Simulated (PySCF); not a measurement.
# Level sweep

Compound: C₂H₇FOSi₂.
Z-matrix (Å and degrees, PBE0-D3(BJ)/def2-SVP geometry), rows numbered from 1:
```
F 
C   1  1.3325
C   2  1.3297  1  121.79
Si  3  1.8675  2  123.74  1     0.29
O   4  1.6600  3  108.37  2   164.25
Si  5  1.6556  4  145.52  3   -75.74
H   2  1.0956  1  111.66  3  -179.94
H   3  1.0948  2  116.11  1  -179.19
H   4  1.4900  3  110.96  2   -77.90
H   4  1.4933  3  110.25  2    43.54
H   6  1.4922  5  109.20  4   121.70
H   6  1.4915  5  109.65  4  -118.70
H   6  1.4959  5  110.54  4     1.70
```

PySCF, dipoles from the SCF density, polarisabilities from static response with core orbitals frozen. The structure is a single PBE0-D3(BJ)/def2-SVP conformer in the gas phase; no vibrational or solvent corrections.

Task: Compare the levels for these properties.

Result: 

| level | μ (D) | α (Å³) | anisotropy (Å³) |
| --- | --- | --- | --- |
| LDA/def2-SVPD | 1.427 | 12.82 | 4.54 |
| PBE/def2-SVPD | 1.413 | 12.57 | 4.52 |
| B3LYP/def2-SVPD | 1.489 | 12.11 | 4.20 |
| PBE0/def2-SVPD | 1.498 | 12.04 | 4.21 |
| BHandHLYP/def2-SVPD | 1.579 | 11.62 | 3.96 |
| CAM-B3LYP/def2-SVPD | 1.527 | 11.95 | 4.09 |
| wB97X-D/def2-SVPD | 1.509 | 11.96 | 4.08 |
| LC-wPBE/def2-SVPD | 1.539 | 11.74 | 4.06 |
| HF/def2-SVPD | 1.685 | 11.13 | 3.76 |
| PBE0/6-31G* | 1.596 | 9.56 | 4.33 |
| PBE0/def2-SVP | 1.545 | 10.26 | 4.17 |
| PBE0/6-31+G* | 1.623 | 10.98 | 4.01 |
| PBE0/aug-cc-pVDZ | 1.462 | 12.29 | 4.22 |
| PBE0/def2-TZVP | 1.514 | 11.45 | 4.21 |

The anisotropy is √(½[(α1 − α2)² + (α2 − α3)² + (α3 − α1)²]). The dipole runs from 1.41 D (PBE/def2-SVPD) to 1.69 D (HF/def2-SVPD). No reference polarisability is at hand; against PBE0 in the largest diffuse basis at hand (aug-cc-pVDZ) the other PBE0 rows deviate by 6-31G* -22%, def2-SVP -17%, 6-31+G* -11%, def2-SVPD -2%, def2-TZVP -7%. In one basis (def2-SVPD) the functionals order the polarisability from HF (lowest) to LDA (highest), a spread of 15%. With PBE0 the polarisability is 10.42 Å³ without diffuse functions (mean of 6-31G*, def2-SVP and def2-TZVP) and 11.77 Å³ with them (mean of 6-31+G*, def2-SVPD and aug-cc-pVDZ).

Time and hardware: 14 timed runs behind this (inputs of 13 atoms) took 7.3 s to 2.1 min of wall time each (median 69 s), on one thread of Intel Xeon 6975P-C. For example: TDDFT PBE0/6-31G*, 7.3 s; TDDFT PBE0/6-31+G*, 11 s; TDDFT PBE0/def2-TZVP, 24 s; TDDFT B3LYP/def2-SVPD, 83 s; TDDFT PBE0/def2-SVPD, 98 s; TDDFT LC-wPBE/def2-SVPD, 2.1 min. This isn't a like-for-like benchmark. The hosts were shared with other jobs.
